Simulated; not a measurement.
Values are calculated unless marked as measured or tabulated.
Species: Cf IV. Configuration: [Rn] 5f9. Code: a radial shooting solver on a logarithmic mesh with Libxc functionals. Model: scalar-relativistic Kohn-Sham, BLYP, spin-unpolarised, spherical densities, finite nucleus; Fermi nuclear charge, rms radius 5.84 fm (estimated from 0.836 A^(1/3) + 0.57 fm).

Local quantities along the radius. ELF = 1/(1 + alpha^2) is the electron localisation function; alpha = (tau - tau_W)/tau_unif compares the Pauli kinetic energy density with that of the uniform gas. tau is taken from the large components.

| r (bohr) | ELF | alpha |
|---|---|---|
| 0.00111 | 1.000 | 0.02130 |
| 0.001517 | 0.999 | 0.02621 |
| 0.002072 | 0.999 | 0.03405 |
| 0.002831 | 0.998 | 0.04744 |
| 0.003867 | 0.995 | 0.07234 |
| 0.005283 | 0.985 | 0.1236 |
| 0.007218 | 0.945 | 0.2409 |
| 0.009861 | 0.784 | 0.5244 |
| 0.01347 | 0.461 | 1.081 |
| 0.0184 | 0.339 | 1.396 |
| 0.02514 | 0.537 | 0.9288 |
| 0.03435 | 0.738 | 0.5962 |
| 0.04693 | 0.653 | 0.7286 |
| 0.06411 | 0.364 | 1.321 |
| 0.08758 | 0.516 | 0.9688 |
| 0.1196 | 0.699 | 0.6564 |
| 0.1635 | 0.382 | 1.272 |
| 0.2233 | 0.493 | 1.014 |
| 0.3051 | 0.709 | 0.6407 |
| 0.4135 | 0.373 | 1.296 |
| 0.5648 | 0.488 | 1.024 |
| 0.7717 | 0.598 | 0.8199 |
| 1.054 | 0.423 | 1.169 |
| 1.44 | 0.531 | 0.9389 |
| 1.968 | 0.470 | 1.062 |
| 2.688 | 0.125 | 2.649 |
| 3.672 | 0.004 | 15.04 |
| 5.017 | 0.000 | 215.0 |

On this mesh the ELF has minima near r = 0.018, 0.064, 0.19, 0.49, 1.1 bohr, which separate the shells, and maxima near 0.040 (0.74), 0.12 (0.70), 0.31 (0.71), 0.66 (0.63), 1.7 (0.55).

The calculation behind this needed 0.26 s (wall time) on one thread (processor not recorded).
